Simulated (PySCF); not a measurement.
C4H5N3S.
Cartesian coordinates in Å at the GFN2-xTB level; atoms count from 1:
```
atom  x, y, z in Å
C1    -2.519   -0.192    0.426
S2    -1.490   -0.086   -1.062
C3     0.080    0.102   -0.340
C4     1.233    0.228   -1.126
C5     2.405    0.369   -0.412
N6     2.408    0.383    0.923
N7     1.306    0.263    1.569
N8     0.163    0.125    0.992
H9    -3.542   -0.313    0.086
H10   -2.406    0.721    1.001
H11   -2.201   -1.045    1.016
H12    1.191    0.212   -2.203
H13    3.369    0.475   -0.888
```

Vertical excitations from PySCF (density fitting, frozen core in the response, grid level 2 and gas phase unless stated; continuum runs use non-equilibrium linear response for the excitations) on a GFN2-xTB geometry. Reference run:

| settings | S1, eV (f) | S2, eV (f) | S3, eV (f) | S4, eV (f) | S5, eV (f) | S6, eV (f) | T1, eV (Tamm–Dancoff) | mean α (au) |
| --- | --- | --- | --- | --- | --- | --- | --- | --- |
| CAM-B3LYP/def2-SVPD, full TDDFT, 8 singlets | 3.57 (0.005) | 4.10 (0.000) | 4.44 (0.000) | 4.80 (0.013) | 4.86 (0.005) | 5.21 (0.268) | 2.62 | 87.5 |

Q: What do these settings give: wB97X-D/6-31G, full TDDFT, 1 singlet?

A: 
```tsv
settings	S1, eV (f)	S2, eV (f)	S3, eV (f)	S4, eV (f)	S5, eV (f)	S6, eV (f)	T1, eV (Tamm–Dancoff)	mean α (au)
wB97X-D/6-31G, full TDDFT, 1 singlet	3.45 (0.006)	–	–	–	–	–	–	70.8
```

S1 moves by -0.12 eV; functional and basis change together, so the shift can't be laid on one. States are counted by energy in each run and needn't keep their character from row to row.

Q: Give the leading configurations of S1 (H = HOMO, L = LUMO) and the HOMO–LUMO gap of each run.

A: 
| settings | S1 configurations (weight) | S1 (eV) | orbital gap (eV) | S1 − gap (eV) |
| --- | --- | --- | --- | --- |
| CAM-B3LYP/def2-SVPD, full TDDFT, 8 singlets | H→L 0.98 | 3.57 | 7.72 | -4.15 |
| wB97X-D/6-31G, full TDDFT, 1 singlet | H→L 0.99 | 3.45 | 8.68 | -5.23 |

Where S1 or the frontier orbitals are degenerate, the weights hang on an arbitrary mixing within the set.

One conformer stands for the species.

Wall times with 13 atoms in the input: TDDFT wB97X-D/6-31G, 6.7 s on one thread of Arm Neoverse V1; TDDFT CAM-B3LYP/def2-SVPD, 34 s on one thread (processor not recorded). This isn't a like-for-like benchmark. Some hosts were shared, so the times are rough.
